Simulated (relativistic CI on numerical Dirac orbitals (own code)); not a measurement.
**Radial parameters of Bh84+**

Method of calculation: Dirac-Coulomb-Breit CI, orbitals from a KLI potential per configuration, model QED, unscaled Slater integrals (own radial code, finite nucleus).

Slater integrals F^k, G^k are unscaled and averaged over j, outside the closed core [Ne]; ζ comes from projecting the Hamiltonian with its Breit term on Σ l·s of the shell.

- 3s2 3p6 3d5: F^2(3d,3d) = 946010, F^4(3d,3d) = 610930, ζ(3d) = 1.3038e+06 cm⁻¹; <r>(3d) = 0.1078, <r^2>(3d) = 0.01346 (bohr units).
- 3s2 3p5 3d6: ζ(3p) = 1.1697e+07, F^2(3d,3d) = 945390, F^4(3d,3d) = 610510, F^2(3p,3d) = 827970, G^1(3p,3d) = 883910, G^3(3p,3d) = 586130, ζ(3d) = 1.2981e+06 cm⁻¹; <r>(3p) = 0.1166, <r^2>(3p) = 0.01597, <r>(3d) = 0.1078, <r^2>(3d) = 0.01348 (bohr units).
- 3s2 3p4 3d7: F^2(3p,3p) = 808140, ζ(3p) = 1.1698e+07, F^2(3d,3d) = 944750, F^4(3d,3d) = 610070, F^2(3p,3d) = 827700, G^1(3p,3d) = 883990, G^3(3p,3d) = 586070, ζ(3d) = 1.2924e+06 cm⁻¹; <r>(3p) = 0.1166, <r^2>(3p) = 0.01598, <r>(3d) = 0.1079, <r^2>(3d) = 0.01349 (bohr units).

(1) Give the Racah parameters of the d shell in 3s2 3p6 3d5.

Averages of the first 10 configurations, taken without configuration mixing, which lowers the lowest level and can move excited configurations by several eV; other configurations of the list can lie among them:

| Configuration | Parity | States | Average energy above the lowest level (eV) |
| --- | --- | --- | --- |
| 3s2 3p6 3d5 | even | 252 | 817.4 |
| 3s2 3p5 3d6 | odd | 1260 | 2326.1 |
| 3s2 3p4 3d7 | even | 1800 | 3848.4 |
| 3s 3p6 3d6 | even | 420 | 4201.3 |
| 3p6 3d7 | even | 120 | 7603.8 |
| 3s 3p5 3d7 | odd | 1440 | 5707.2 |
| 3s2 3p6 3d4 4s | even | 420 | 5028.8 |
| 3s2 3p6 3d4 4p | odd | 1260 | 5749.6 |
| 3s2 3p4 3d6 4s | even | 6300 | 8032.2 |
| 3s2 3p5 3d5 4s | odd | 3024 | 6523.7 |

Answers

(1) B = F²/49 − 5F⁴/441 = 12380 cm⁻¹ and C = 35F⁴/441 = 48486 cm⁻¹.

Cost: the run behind this took 1.5 s of wall time on one thread (processor not recorded).
